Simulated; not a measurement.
Results of a calculation; reference values are marked as such.
Os I, configuration [Kr] 4d10 4f14 5s2 5p4 5d6 6s2 7s2 (not the ground configuration).

Level of theory: Dirac Kohn-Sham, PBE, spin-unpolarised, spherical densities, point nucleus; open shells are shared between the two j in proportion to 2j + 1 (a radial shooting solver on a logarithmic mesh with Libxc functionals).

Energy parts (hartree):
total: -17277.4433
kinetic: 19618.8150
electron-nucleus: -43246.3111
Hartree: 6689.9574
exchange-correlation: -339.9046

Orbitals (lengths in bohr, moments of r in powers of bohr):
orbital	occ.	eigenvalue (hartree)	<r>	<r^2>	small-component weight
1s1/2	2	-2711.832	0.01773	0.0004332	8.27e-02
2s1/2	2	-472.5805	0.07424	0.006582	1.88e-02
2p1/2	2	-452.4273	0.06130	0.004684	1.89e-02
2p3/2	4	-396.1438	0.06949	0.005879	1.69e-02
3s1/2	2	-110.5537	0.1933	0.04288	6.23e-03
3p1/2	2	-101.5532	0.1835	0.03925	6.17e-03
3p3/2	4	-89.27882	0.1986	0.04577	5.61e-03
3d3/2	4	-74.23180	0.1734	0.03533	5.50e-03
3d5/2	6	-71.57339	0.1781	0.03711	5.34e-03
4s1/2	2	-23.93580	0.4317	0.2106	2.07e-03
4p1/2	2	-20.16072	0.4357	0.2162	1.98e-03
4p3/2	4	-17.27817	0.4692	0.2504	1.77e-03
4d3/2	4	-11.09081	0.4822	0.2693	1.57e-03
4d5/2	6	-10.55671	0.4935	0.2819	1.51e-03
4f5/2	6	-2.72019	0.5486	0.3694	1.13e-03
4f7/2	8	-2.61639	0.5564	0.3802	1.11e-03
5s1/2	2	-4.04697	0.9947	1.109	5.02e-04
5p1/2	1.33333	-2.86152	1.078	1.312	4.27e-04
5p3/2	2.66667	-2.38673	1.170	1.545	3.68e-04
5d3/2	2.4	-0.78875	1.537	2.739	2.15e-04
5d5/2	3.6	-0.73722	1.582	2.903	2.03e-04
6s1/2	2	-0.55205	2.497	7.012	8.89e-05
7s1/2	2	-0.08962	6.567	47.91	1.29e-05

The highest occupied level is 7s1/2 at -2.439 eV. The density falls to 0.001 e/bohr^3 at r = 5.93 bohr.

Run on one thread of a shared host, so times are rough (Arm Neoverse N1): 0.26 s of CPU time, 0.26 s wall, 15 iterations on 2728 mesh points.
